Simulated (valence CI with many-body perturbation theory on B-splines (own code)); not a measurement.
**Bh XXVII: E2, M1 decay**

Computed by relativistic CI+MBPT: three valence electrons over a frozen Dirac-Fock core [Xe] 4f14 5d10, a basis of 7 s, 7 p, 7 d, 7 f, 4 g, 2 h functions for each j, with the one-electron correlation potential Σ1 (screened to all orders), the two-electron term Σ2, the three-electron term Σ3, Breit, model QED; selected single and double excitations, second order for the rest, scaled by the run's own slope (own B-spline code, finite nucleus).

The last digits are not significant, and no measured levels were compared; by estimate large intervals hold to a few tenths of a per cent, small ones and those within an open d or f shell to about a per cent. Excitations out of the core, of the other parity, are not computed and may begin above about 142 eV (a cautious bound); beyond it only levels of the ground parity were kept, without lifetimes. The start configuration was taken from a lighter ion of the sequence.

Lines 51 to 91 of 91 in falling wavelength, among levels below 142.17 eV, chosen from the decays that carry over 1 % of a level's rate. Wavelengths and rates use the calculated energies. Electric multipoles are in the length gauge, E1 and E2 with the static RPA response of the core. S is in atomic units (e²a₀⁴ for E2 and M2, e²a₀⁶ for E3), for M1 in squared Bohr magnetons. Weak lines are less certain than strong ones. Lines between different terms over intervals too small for the method are left out, as are lines whose strength nearly cancels. Where a level lies close to another of its J and parity, the split of strength between their lines is uncertain.

Levels are named by their leading jj configuration (3d3/2^4 stands for four electrons in 3d with j = 3/2), which in mixed levels can hold well under half, so a name can repeat and another be missing. Letters in brackets count levels of one name in rising energy.

| λ vac (nm) | Upper | Lower | Type | A (s⁻¹) | S (a.u.) |
| --- | --- | --- | --- | --- | --- |
| 178.0 | (5f7/2^2 6s) J=11/2 | (5f5/2 5f7/2 6s) J=9/2 [b] | M1 | 9.21e+02 | 2.31e+00 |
| 176.8 | (5f5/2 5f7/2^2) J=11/2 [a] | (5f5/2^2 5f7/2) J=9/2 [a] | M1 | 1.24e+03 | 3.05e+00 |
| 174.7 | (5f5/2 5f7/2^2) J=5/2 [a] | (5f5/2^2 5f7/2) J=7/2 [a] | M1 | 5.23e+02 | 6.20e-01 |
| 172.1 | (5f7/2^2 6s) J=9/2 | (5f5/2 5f7/2 6s) J=11/2 [a] | M1 | 1.84e+02 | 3.47e-01 |
| 171.8 | (5f5/2 5f7/2^2) J=5/2 [a] | (5f5/2^2 5f7/2) J=3/2 [a] | M1 | 6.72e+02 | 7.58e-01 |
| 171.6 | (5f7/2^3) J=3/2 | (5f5/2 5f7/2^2) J=3/2 [a] | M1 | 2.55e+03 | 1.91e+00 |
| 171.1 | (5f7/2^3) J=15/2 | (5f5/2 5f7/2^2) J=13/2 [a] | M1 | 2.98e+03 | 8.84e+00 |
| 169.4 | (5f5/2 5f7/2 6s) J=5/2 [b] | (5f5/2^2 6s) J=5/2 | M1 | 1.22e+03 | 1.32e+00 |
| 168.0 | (5f5/2^2 5f7/2) J=1/2 | (5f5/2^3) J=3/2 | M1 | 1.19e+03 | 4.17e-01 |
| 167.3 | (5f5/2^2 5f7/2) J=5/2 [b] | (5f5/2^3) J=3/2 | M1 | 6.82e+02 | 7.10e-01 |
| 166.9 | (5f7/2^2 6s) J=13/2 | (5f5/2 5f7/2 6s) J=11/2 [a] | M1 | 1.97e+03 | 4.75e+00 |
| 165.5 | (5f5/2 5f7/2^2) J=17/2 | (5f5/2^2 5f7/2) J=15/2 | M1 | 9.77e+02 | 2.96e+00 |
| 160.7 | (5f5/2 5f7/2 6s) J=9/2 [b] | (5f5/2^2 6s) J=7/2 | M1 | 8.51e+02 | 1.31e+00 |
| 157.5 | (5f7/2^2 6s) J=7/2 | (5f5/2 5f7/2 6s) J=7/2 [a] | M1 | 7.57e+02 | 8.78e-01 |
| 155.1 | (5f5/2^2 5f7/2) J=7/2 [a] | (5f5/2^3) J=9/2 | M1 | 1.22e+02 | 1.35e-01 |
| 152.7 | (5f5/2 5f7/2 6s) J=3/2 [a] | (5f5/2^2 6s) J=3/2 | M1 | 9.46e+02 | 4.99e-01 |
| 152.4 | (5f5/2 5f7/2^2) J=9/2 [a] | (5f5/2^2 5f7/2) J=11/2 [a] | M1 | 4.31e+02 | 5.65e-01 |
| 152.2 | (5f7/2^2 6s) J=11/2 | (5f5/2 5f7/2 6s) J=9/2 [a] | M1 | 1.71e+03 | 2.69e+00 |
| 151.3 | (5f5/2^2 5f7/2) J=7/2 [b] | (5f5/2^3) J=9/2 | M1 | 2.39e+02 | 2.46e-01 |
| 150.1 | (5f5/2 5f7/2 6s) J=7/2 [b] | (5f5/2^2 6s) J=7/2 | M1 | 6.13e+02 | 6.14e-01 |
| 148.1 | (5f5/2^2 5f7/2) J=5/2 [b] | (5f5/2 6s^2) J=5/2 | M1 | 1.92e+02 | 1.39e-01 |
| 144.1 | (5f5/2 5f7/2^2) J=13/2 [b] | (5f5/2^2 5f7/2) J=13/2 | M1 | 4.48e+02 | 6.95e-01 |
| 142.1 | (5f5/2 5f7/2^2) J=11/2 [a] | (5f5/2^2 5f7/2) J=11/2 [a] | M1 | 4.53e+02 | 5.79e-01 |
| 133.8 | (5f5/2 5f7/2 6s) J=11/2 [b] | (5f5/2^2 6s) J=9/2 | M1 | 6.10e+01 | 6.50e-02 |
| 127.3 | (5f7/2^2 6s) J=1/2 | (5f5/2 5f7/2 6s) J=1/2 | M1 | 2.19e+03 | 3.35e-01 |
| 113.5 | (5f7/2^2 6s) J=1/2 | (5f5/2 5f7/2 6s) J=3/2 [b] | M1 | 3.05e+03 | 3.30e-01 |
| 101.5 | (5f7/2^2 6s) J=1/2 | (5f5/2 5f7/2 6s) J=3/2 [a] | M1 | 2.20e+03 | 1.70e-01 |
| 21.49 | (5f7/2 6s 6p3/2) J=11/2 | (5f7/2 6s 6p1/2) J=9/2 | M1 | 8.85e+05 | 3.90e+00 |
| 21.09 | (5f5/2 6s 6p3/2) J=1/2 | (5f5/2 6s 6p1/2) J=3/2 | M1 | 8.86e+05 | 6.16e-01 |
| 20.85 | (5f5/2 6s 6p3/2) J=9/2 | (5f5/2 6s 6p1/2) J=7/2 | M1 | 8.56e+05 | 2.88e+00 |
| 20.51 | (5f7/2 6s 6p3/2) J=11/2 | (5f7/2 6s 6p1/2) J=7/2 [a] | E2 | 3.10e+05 | 1.20e+00 |
| 19.90 | (5f5/2 6s 6p3/2) J=1/2 | (5f5/2 6s 6p1/2) J=5/2 [a] | E2 | 4.24e+05 | 2.37e-01 |
| 13.19 | (5f5/2 6s 6p3/2) J=1/2 | (5f5/2 5f7/2 6s) J=3/2 [a] | E2 | 1.50e+06 | 1.07e-01 |
| 13.10 | (5f5/2 6s 6p3/2) J=9/2 | (5f5/2 5f7/2 6s) J=13/2 | E2 | 1.85e+06 | 6.37e-01 |
| 13.02 | (5f7/2 6s 6p3/2) J=11/2 | (5f7/2^2 6s) J=13/2 | E2 | 6.60e+05 | 2.65e-01 |
| 12.91 | (5f5/2 6s 6p3/2) J=1/2 | (5f5/2 5f7/2 6s) J=5/2 [a] | E2 | 7.58e+05 | 4.86e-02 |
| 12.69 | (5f5/2 6s 6p3/2) J=9/2 | (5f5/2 5f7/2 6s) J=11/2 [a] | E2 | 5.65e+05 | 1.66e-01 |
| 12.44 | (5f7/2 6s 6p3/2) J=11/2 | (5f5/2 5f7/2 6s) J=13/2 | E2 | 1.26e+06 | 4.01e-01 |
| 12.24 | (5f5/2 6s 6p3/2) J=1/2 | (5f5/2^2 6s) J=5/2 | E2 | 5.71e+05 | 2.80e-02 |
| 12.14 | (5f5/2 6s 6p3/2) J=1/2 | (5f5/2^2 6s) J=3/2 | E2 | 5.88e+05 | 2.77e-02 |
| 12.08 | (5f7/2 6s 6p3/2) J=11/2 | (5f5/2 5f7/2 6s) J=11/2 [a] | E2 | 2.86e+05 | 7.86e-02 |

Cost: the run behind this needed 2 min of wall time on one thread of Intel Xeon at 2.3 GHz. The host was shared with other jobs, which can slow a run.
